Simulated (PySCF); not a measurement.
Species: C5H5N3O.
InChI=1S/C5H5N3O/c1-2-4-7-5(3-6)9-8-4/h2H2,1H3

Level of theory: TDDFT PBE0/def2-SVPD, vertical, gas phase, core orbitals frozen in the response (PySCF 2.14.0, density-fitted response routines). Geometry: GFN2-xTB, one conformer, isolated molecule. Torsions of this conformer, `[CH3:1][CH2:2][c:3]1[n:4][o:5][c:6]([C:7]#[N:8])[n:9]1`: C1–C2–C3–N4 -3°.

```csv
state,λ (nm),E (eV),f,"main configurations (H = HOMO, L = LUMO)"
S1,240.8,5.15,0.0036,H-1→L (98%)
S2,214.3,5.79,0.207,H→L (92%)
S3,200.5,6.18,0.0002,H-3→L (93%)
S4,188.3,6.58,0.105,H-2→L (87%)
S5,185.9,6.67,0.0009,"H-4→L (39%), H-6→L (34%), H-7→L (10%)"
S6,178.9,6.93,0.0000,H→L+1 (80%)
```

Triplets (Tamm–Dancoff): T1 3.90 eV, H→L (90%); T2 4.62 eV, H-1→L (95%).

The lowest singlet lies at 5.15 eV (241 nm, ultraviolet) and is very weak; its leading configuration is HOMO-1→LUMO (98%). The strongest level in the table is S2 at 5.79 eV (214 nm, f = 0.207). Löwdin shares by element: HOMO nitrogen 44% or more, carbon 26% or more (atoms not listed hold the other 29%); LUMO nitrogen 35% or more, carbon 20% or more, oxygen 14% (atoms not listed hold the other 31%). The oscillator strengths of these states sum to 0.317; summed over the whole spectrum of an exact calculation they would give the number of electrons, 64 (Thomas–Reiche–Kuhn). Weighted by f, the mean energy of these states is 6.05 eV. Of the 6 states listed, 2 reach f = 0.01 and 2 stay under 0.0005. The window holds the lowest 6 singlets.

Cost: the TDDFT PBE0/def2-SVPD run behind this (14 atoms in its input) took 49 s of wall time on one thread of Arm Neoverse V1, with a peak memory of 0.92 GiB. The host was shared, so the time is rough.
